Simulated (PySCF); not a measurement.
Members of one series of related molecules.

All values: PBE0/pcSseg-1 (PySCF) at GFN2-xTB geometries, gas phase, one conformer each.

Question: Rank by dipole moment, lowest first.
A. `[CH2:1]=[C:2]1[CH2:3][C@H:4]1[SiH2:5][C:6]1([Cl:7])[CH2:8][CH2:9]1` with C3–C4–Si5–C6 23°, C4–Si5–C6–Cl7 64°
B. `[CH2:1]=[C:2]1[SiH2:3][C@@H:4]1[C:5]1([Cl:6])[CH2:7][CH2:8]1` with Si3–C4–C5–Cl6 82°
C. `[CH2:1]=[C:2]1[CH2:3][C@@H:4]1[C:5]1([Cl:6])[CH2:7][SiH2:8][CH2:9]1` with C3–C4–C5–Cl6 -163°, C1–C2–C3–C4 -178°, C2–C3–C4–C5 111°, C4–C5–C7–Si8 109°, C5–C7–Si8–C9 10°

Answer: A (1.81 D), B (2.00 D), C (2.19 D).

Question: Rank by the lowest Hirshfeld charge on any atom, highest value first.
A. `C=C1[SiH2][C@@H]1C1(Cl)CC1`
B. `C1CC1(Cl)[SiH2][C@@H]1CC1=C`
C. `C=C1C[C@@H]1[C@]1(Cl)C[SiH2]1`

Answer: A (-0.124 e), B (-0.135 e), C (-0.174 e).

Question: Rank by the highest IAO charge on any atom, lowest value first.
A. `C=C1C[C@@H]1[C@]1(Cl)C[SiH2]1`
B. `C=C1C[C@@H](C2(Cl)CC2)[SiH2]1`
C. `C=C1[SiH2]C[C@H]1C1(Cl)CC1`
D. `C=C1C[Si@H]1C1(Cl)CC1`
E. `C=C1C[C@H]1[SiH2]C1(Cl)CC1`

Answer: A (+0.640 e), B (+0.701 e), C (+0.717 e), E (+0.782 e), D (+0.806 e).

All values together:

```tsv
SMILES	formula	μ (D)	HOMO (eV)	LUMO (eV)	lowest IAO charge (e)	highest IAO charge (e)	lowest Hirshfeld charge (e)	highest Hirshfeld charge (e)
C=C1C[C@H]1[SiH2]C1(Cl)CC1	C7H11ClSi	1.81	-7.09	0.17	-0.434 (C)	+0.782 (Si)	-0.135 (C)	+0.336 (Si)
C=C1C[C@@H]1C1(Cl)C[SiH2]C1	C7H11ClSi	2.19	-7.67	-0.09	-0.546 (C)	+0.731 (Si)	-0.173 (C)	+0.350 (Si)
C=C1C[C@@H]1[C@]1(Cl)C[SiH2]1	C6H9ClSi	2.03	-6.77	-0.36	-0.524 (C)	+0.640 (Si)	-0.174 (C)	+0.303 (Si)
C=C1[SiH2][C@@H]1C1(Cl)CC1	C6H9ClSi	2.00	-7.06	-0.75	-0.367 (C)	+0.638 (Si)	-0.124 (C)	+0.308 (Si)
C=C1[SiH2]C[C@H]1C1(Cl)CC1	C7H11ClSi	1.91	-7.63	-0.75	-0.539 (C)	+0.717 (Si)	-0.168 (C)	+0.341 (Si)
C=C1C[Si@H]1C1(Cl)CC1	C6H9ClSi	1.66	-7.21	-0.64	-0.541 (C)	+0.806 (Si)	-0.173 (C)	+0.325 (Si)
C=C1C[C@@H](C2(Cl)CC2)[SiH2]1	C7H11ClSi	1.93	-7.57	-0.66	-0.371 (C)	+0.701 (Si)	-0.115 (C)	+0.342 (Si)
```

Conformers: `[CH2:1]=[C:2]1[CH2:3][C@H:4]1[SiH2:5][C:6]1([Cl:7])[CH2:8][CH2:9]1` with C3–C4–Si5–C6 23°, C4–Si5–C6–Cl7 64°; `[CH2:1]=[C:2]1[CH2:3][C@@H:4]1[C:5]1([Cl:6])[CH2:7][SiH2:8][CH2:9]1` with C3–C4–C5–Cl6 -163°, C1–C2–C3–C4 -178°, C2–C3–C4–C5 111°, C4–C5–C7–Si8 109°, C5–C7–Si8–C9 10°; `[CH2:1]=[C:2]1[CH2:3][C@@H:4]1[C@:5]1([Cl:6])[CH2:7][SiH2:8]1` with C3–C4–C5–Cl6 83°; `[CH2:1]=[C:2]1[SiH2:3][C@@H:4]1[C:5]1([Cl:6])[CH2:7][CH2:8]1` with Si3–C4–C5–Cl6 82°; `[CH2:1]=[C:2]1[SiH2:3][CH2:4][C@H:5]1[C:6]1([Cl:7])[CH2:8][CH2:9]1` with C4–C5–C6–Cl7 -70°, C1–C2–Si3–C4 -163°, C2–Si3–C4–C5 -6°, Si3–C4–C5–C6 -112°, C5–C6–C8–C9 -111°; `[CH2:1]=[C:2]1[CH2:3][Si@H:4]1[C:5]1([Cl:6])[CH2:7][CH2:8]1` with C3–Si4–C5–Cl6 -104°; `[CH2:1]=[C:2]1[CH2:3][C@@H:4]([C:5]2([Cl:6])[CH2:7][CH2:8]2)[SiH2:9]1` with C3–C4–C5–Cl6 -71°.

Run times: 7 timed runs behind this (PBE0/pcSseg-1 NMR shielding; inputs of 17 to 20 atoms) needed 33 s to 1.8 min of wall time each (median 78 s), on one thread of Arm Neoverse N1 or Arm Neoverse V2. The hosts were shared, so the times are rough.
